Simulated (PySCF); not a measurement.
Isomers of C6H8ClFO2, mass 166.020 u with the commonest isotopes. The calculation used PBE0/pcSseg-1 in PySCF (dipole) on a GFN2-xTB geometry, gas phase. One conformer each, none proved a minimum here; rigid rotors.

Question: Order these by rotational constant B, largest first.
A. `[CH3:1][O:2][C@@:3]1([C:4](=[O:5])[Cl:6])[CH2:7][C@@:8]1([CH3:9])[F:10]` with C1–O2–C3–C4 -81°, O2–C3–C4–O5 170°
B. `[CH3:1][O:2][C@:3]1([C:4](=[O:5])[Cl:6])[CH2:7][C@H:8]([F:9])[CH2:10]1` with C1–O2–C3–C4 67°, O2–C3–C4–O5 -146°, O2–C3–C7–C8 -127°, C3–C7–C8–F9 129°, C7–C8–C10–C3 -12°, O2–C3–C10–C8 132°
C. `[CH2:1]=[CH:2][C@@:3]([F:4])([CH2:5][O:6][CH3:7])[C:8](=[O:9])[Cl:10]` with C1–C2–C3–F4 -2°, C2–C3–C5–O6 168°, C3–C5–O6–C7 179°, C2–C3–C8–O9 -58°
D. `[CH3:1][O:2][C@@:3]1([CH3:4])[CH2:5][C@@:6]1([F:7])[C:8](=[O:9])[Cl:10]` with C1–O2–C3–C4 62°, C5–C6–C8–O9 21°

Answer: C (1003 MHz), A (979.0 MHz), D (923.5 MHz), B (793.7 MHz).

Question: Order these by out-of-plane moment Σ m c² = (Ia + Ib − Ic)/2, largest first.
A. `[CH3:1][O:2][C@:3]1([C:4](=[O:5])[Cl:6])[CH2:7][C@H:8]([F:9])[CH2:10]1` with C1–O2–C3–C4 67°, O2–C3–C4–O5 -146°, O2–C3–C7–C8 -127°, C3–C7–C8–F9 129°, C7–C8–C10–C3 -12°, O2–C3–C10–C8 132°
B. `[CH3:1][O:2][C@@:3]1([C:4](=[O:5])[Cl:6])[CH2:7][C@@:8]1([CH3:9])[F:10]` with C1–O2–C3–C4 -81°, O2–C3–C4–O5 170°
C. `[CH2:1]=[CH:2][C@@:3]([F:4])([CH2:5][O:6][CH3:7])[C:8](=[O:9])[Cl:10]` with C1–C2–C3–F4 -2°, C2–C3–C5–O6 168°, C3–C5–O6–C7 179°, C2–C3–C8–O9 -58°
D. `[CH3:1][O:2][C@@:3]1([CH3:4])[CH2:5][C@@:6]1([F:7])[C:8](=[O:9])[Cl:10]` with C1–O2–C3–C4 62°, C5–C6–C8–O9 21°

Answer: C (113.44 u·Å²), D (103.69 u·Å²), A (88.47 u·Å²), B (80.55 u·Å²).

Question: Order these by radius of gyration √(Σ m r²/M), largest first.
A. `[CH3:1][O:2][C@:3]1([C:4](=[O:5])[Cl:6])[CH2:7][C@H:8]([F:9])[CH2:10]1` with C1–O2–C3–C4 67°, O2–C3–C4–O5 -146°, O2–C3–C7–C8 -127°, C3–C7–C8–F9 129°, C7–C8–C10–C3 -12°, O2–C3–C10–C8 132°
B. `[CH2:1]=[CH:2][C@@:3]([F:4])([CH2:5][O:6][CH3:7])[C:8](=[O:9])[Cl:10]` with C1–C2–C3–F4 -2°, C2–C3–C5–O6 168°, C3–C5–O6–C7 179°, C2–C3–C8–O9 -58°
C. `[CH3:1][O:2][C@@:3]1([C:4](=[O:5])[Cl:6])[CH2:7][C@@:8]1([CH3:9])[F:10]` with C1–O2–C3–C4 -81°, O2–C3–C4–O5 170°

Answer: A (2.232 Å), B (2.204 Å), C (2.141 Å).

```tsv
SMILES	point group	Ia (u·Å²)	Ib (u·Å²)	Ic (u·Å²)	κ	μa (D)	μb (D)	μc (D)
CO[C@@]1(C(=O)Cl)C[C@@]1(C)F	C1	325.55	516.21	680.66	-0.42	1.05	1.07	1.70
C=C[C@@](F)(COC)C(=O)Cl	C1	415.90	503.90	692.92	0.13	1.32	3.24	0.15
CO[C@@]1(C)C[C@@]1(F)C(=O)Cl	C1	306.72	547.25	646.59	-0.67	2.89	1.13	1.06
CO[C@]1(C(=O)Cl)C[C@H](F)C1	C1	278.46	636.75	738.26	-0.81	0.05	1.50	0.51
```

Timing: 4 timed runs behind this (PBE0/pcSseg-1 NMR shielding; inputs of 18 atoms) needed 41 s to 3.4 min of wall time each, on one thread of Arm Neoverse V1 (where recorded). Some hosts were shared with other jobs, which can slow a run.
